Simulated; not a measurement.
Reactions of `[SiH3][O][InH2]`.

Program: an electronic-structure code. Geometries: PBE0-D4/def2-TZVP. ΔE: electronic, gas phase. CCSD(T)/CBS is the MP2 limit (def2-TZVPP, def2-QZVPP) plus CCSD(T) − MP2 in def2-TZVPP, frozen cores. This one scheme is used for every species, atoms too. DFT in def2-TZVPP. Open shells (•) are unrestricted, without spin–orbit coupling. Elements past krypton have def2 core potentials. For Ge, In outer-core shells are correlated without core-valence functions, so the limit isn't a true one: a few kJ/mol of doubt a bond, and 10 to 20 or more in all where bonds break to atoms. Scalar relativity is left out up to krypton. One conformer a species, not always the lowest.

| reaction | CCSD(T)/CBS(def2) (eV) |
| --- | --- |
| `[SiH3][O][InH2]` + `OC(S)S` → `OC(S)S[SiH3]` + `[OH][InH2]` | 0.50 |
| `[SiH3][O][InH2]` + `C[O][GeH]([OH])[Cl]` → `C[O][GeH]([Cl])[O][SiH3]` + `[OH][InH2]` | 0.05 |
| `[SiH3][O][InH2]` + H₂O → `[OH][InH2]` + `O[SiH3]` | 0.27 |
| `[SiH3][O][InH2]` + `CN[SiH2]N` → `CN[SiH](N)[SiH3]` + `[OH][InH2]` | ? |
| `[SiH3][O][InH2]` + `OBF` → `FB[O][InH2]` + `O[SiH3]` | -0.01 |
| `[SiH3][O][InH2]` + H• → `[SiH3][O][InH]`• + H₂ | ? |
| `[SiH3][O][InH2]` + `CBN` → `CBN[SiH3]` + `[OH][InH2]` | ? |
| `[SiH3][O][InH2]` + `O[SiH2][SiH2]O` → `O[SiH2][SiH2]O[SiH3]` + `[OH][InH2]` | 0.05 |
| `[SiH3][O][InH2]` + H₂ → `[InH3]` + `O[SiH3]` | 0.55 |
| `[SiH3][O][InH2]` + `C=CC` → `C=C[CH2][InH2]` + `O[SiH3]` | 0.77 |

(1) Fill in the missing values. (An estimate is asked.)

Largest T1 diagnostic: 0.019, for `[SiH3][O][InH]`•.

Results:

(1) The calculation gave: `[SiH3][O][InH2]` + `CN[SiH2]N` → `CN[SiH](N)[SiH3]` + `[OH][InH2]`: +1.19 eV; `[SiH3][O][InH2]` + H• → `[SiH3][O][InH]`• + H₂: -1.54 eV; `[SiH3][O][InH2]` + `CBN` → `CBN[SiH3]` + `[OH][InH2]`: +0.72 eV.

Wall times of runs on species here (2 to 15 atoms): PBE0-D4/def2-TZVPP single point (21 runs), 0.05 to 7 s each on 2 to 4 threads, plus one NVIDIA H100 GPU for 2 of the runs; PBE0-D4/def2-TZVP vibrational analysis (18 runs), 0.15 s to 4 min each on 2 to 4 threads. They ran on various AMD EPYC, Arm Neoverse and Intel Xeon processors (where recorded). Some hosts and some GPUs were shared with other jobs. The program was a development build.
